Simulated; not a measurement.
Species: Re+. Configuration: [Xe] 4f14 5d3 6s1 5f2 (not the ground configuration). All-electron calculation, Dirac Kohn-Sham, revPBE, spin-unpolarised, spherical densities, point nucleus; open shells fill j = l - 1/2 first. Program: a radial shooting solver on a logarithmic mesh with Libxc functionals.

Unscreened Slater integrals over Kohn-Sham orbitals (cm^-1). Large and small components are both included. Empty in this configuration: 5d5/2.

integral          value
F0(5f5/2,5f5/2)   32318
F2(5f5/2,5f5/2)   16581
F4(5f5/2,5f5/2)   10726
F0(5f5/2,6s1/2)   41253
G3(5f5/2,6s1/2)  6624.5
F0(5f5/2,5d3/2)   42308
F2(5f5/2,5d3/2)  7555.8
G1(5f5/2,5d3/2)  4157.1
G3(5f5/2,5d3/2)  2447.2
F0(5f5/2,4f7/2)   42897
F2(5f5/2,4f7/2)  1519.7
F4(5f5/2,4f7/2)  349.30
G2(5f5/2,4f7/2)  268.60
G4(5f5/2,4f7/2)  192.89
G6(5f5/2,4f7/2)  145.18
F0(5f5/2,5d5/2)   42270
F2(5f5/2,5d5/2)  7852.4
F4(5f5/2,5d5/2)  3269.9
G1(5f5/2,5d5/2)  4489.4
G3(5f5/2,5d5/2)  2638.7
G5(5f5/2,5d5/2)  1828.5
F0(6s1/2,6s1/2)   77683
F0(6s1/2,5d3/2)   90202
G2(6s1/2,5d3/2)   22397
F0(6s1/2,4f7/2)  101760
G3(6s1/2,4f7/2)  3573.3
F0(6s1/2,5d5/2)   89650
G2(6s1/2,5d5/2)   23791
F0(5d3/2,5d3/2)  121860
F2(5d3/2,5d3/2)   63772
F0(5d3/2,4f7/2)  156400
F2(5d3/2,4f7/2)   37919
G3(5d3/2,4f7/2)   12749
G5(5d3/2,4f7/2)  9991.9
F0(5d3/2,5d5/2)  120200
F2(5d3/2,5d5/2)   62868
G2(5d3/2,5d5/2)   62806
G4(5d3/2,5d5/2)   41662
F0(4f7/2,4f7/2)  346330
F2(4f7/2,4f7/2)  168410
F4(4f7/2,4f7/2)  106450
F6(4f7/2,4f7/2)   76814
F0(4f7/2,5d5/2)  152640
F2(4f7/2,5d5/2)   35974
F4(4f7/2,5d5/2)   16945
G1(4f7/2,5d5/2)   13213
G3(4f7/2,5d5/2)   11834
G5(4f7/2,5d5/2)  9305.3
F0(5d5/2,5d5/2)  118620
F2(5d5/2,5d5/2)   62079
F4(5d5/2,5d5/2)   41169

The calculation behind this needed 0.27 s of wall time on one thread (processor not recorded).
